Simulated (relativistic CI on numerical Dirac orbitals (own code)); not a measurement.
Radial Dirac CI calculation of Bk⁷⁴⁺: levels, rates and radial parameters.

Command:

```sh
python run_levels.py task.json out
```

Input:

```
atom Bk  Z=97  charge=74  electrons=23
nucleus A=247  rms_radius_fm=5.8153
hamiltonian dirac-coulomb  breit=on  qed=on  c_scale=1
orbitals kli  potential=per-configuration
slater_scale 1
correlation none
mixing on
configurations
  [Ar] 3d5
  [Ne] 3s2 3p5 3d6
  [Ne] 3s2 3p4 3d7
  [Ne] 3s 3p6 3d6
  [Ne] 3p6 3d7
  [Ne] 3s 3p5 3d7
  [Ar] 3d4 4s
  [Ar] 3d4 4p
  [Ne] 3s2 3p4 3d6 4s
  [Ar] 3d4 4d
  [Ne] 3s2 3p5 3d5 4s
  [Ne] 3s2 3p4 3d6 4p
  [Ar] 3d4 4f
  [Ne] 3s2 3p4 3d6 4d
  [Ne] 3s2 3p5 3d5 4p
  [Ne] 3s 3p5 3d6 4s
  [Ar] 3d3 4s2
  [Ne] 3s2 3p5 3d5 4d
  [Ar] 3d3 4s 4p
  [Ne] 3s 3p6 3d5 4s
  [Ar] 3d4 5s
  [Ar] 3d3 4s 4d
  [Ar] 3d3 4p2
  [Ne] 3p6 3d6 4s
  [Ne] 3s2 3p5 3d4 4s2
  [Ar] 3d4 5p
  [Ne] 3s 3p6 3d5 4p
  [Ar] 3d4 5d
  [Ne] 3p6 3d6 4p
  [Ar] 3d4 5f
  [Ne] 3s 3p6 3d4 4s2
  [Ar] 3d4 6s
  [Ne] 3p6 3d5 4s2
end
```

Hardware: one thread of Neoverse-V2, on a shared host. Rates were computed among at most 60 levels.

**Question.** How large is the problem, and how long does it take?

**Answer.** 15875 determinants at the lowest M give 15875 levels; 225 SCF iterations in all; about 39 s of CPU and 1 GiB at the peak.
